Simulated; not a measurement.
One change: `C#C[SiH](F)Cl` becomes `C#C[SiH](F)F`.

PBE0-D4/def2-TZVP geometries, multiplicity 1.

```tsv
property	`C#C[SiH](F)Cl`
HOMO–LUMO gap (PBE/def2-TZVPP) / eV	5.79
LUMO energy (B3LYP/def2-TZVPP) / eV	-1.11
size of the dipole moment (PBE/def2-TZVPP) / D	1.90
HOMO energy (B3LYP/def2-TZVPP) / eV	-8.62
LUMO energy (PBE0/def2-TZVPP) / eV	-0.91
size of the dipole moment (B3LYP/def2-TZVPP) / D	2.00
```

(1) Give the same properties after the change, and the shifts. (An estimate is asked.)

## Answers

(1) The calculation gave: 
| property | `C#C[SiH](F)F` | shift |
| --- | --- | --- |
| HOMO–LUMO gap (PBE/def2-TZVPP) / eV | 6.01 | 0.22 |
| LUMO energy (B3LYP/def2-TZVPP) / eV | -1.02 | 0.09 |
| size of the dipole moment (PBE/def2-TZVPP) / D | 2.07 | 0.17 |
| HOMO energy (B3LYP/def2-TZVPP) / eV | -8.75 | -0.13 |
| LUMO energy (PBE0/def2-TZVPP) / eV | -0.80 | 0.11 |
| size of the dipole moment (B3LYP/def2-TZVPP) / D | 2.19 | 0.19 |

With PBE0 the HOMO falls by 0.12 eV and the LUMO rises by 0.11 eV, so the gap widens by about 0.23 eV. PBE moves the HOMO by -0.13 eV and ωB97M-V by -0.14 eV. Dipoles are sizes alone; their direction can turn.

B3LYP here is the variant with VWN-RPA as its local correlation; programs differ in this.

Positive LUMOs are unbound, so they and the gaps depend on the basis.

Wall-clock times of runs on species here (7 atoms): PBE0-D4/def2-TZVPP single point (2 runs), 2.1 to 2.7 s each; B97M-V/def2-TZVPP single point (2 runs), 4.5 to 8.5 s each; wB97M-V/def2-TZVPP single point (2 runs), 7 to 11 s each; PBE0-D4/def2-TZVP relaxation (2 runs), 15 to 23 s each; PBE0-D4/def2-TZVP vibrational analysis (2 runs), 67 to 80 s each. They ran on 2 threads (processor not recorded). The program was a development build.
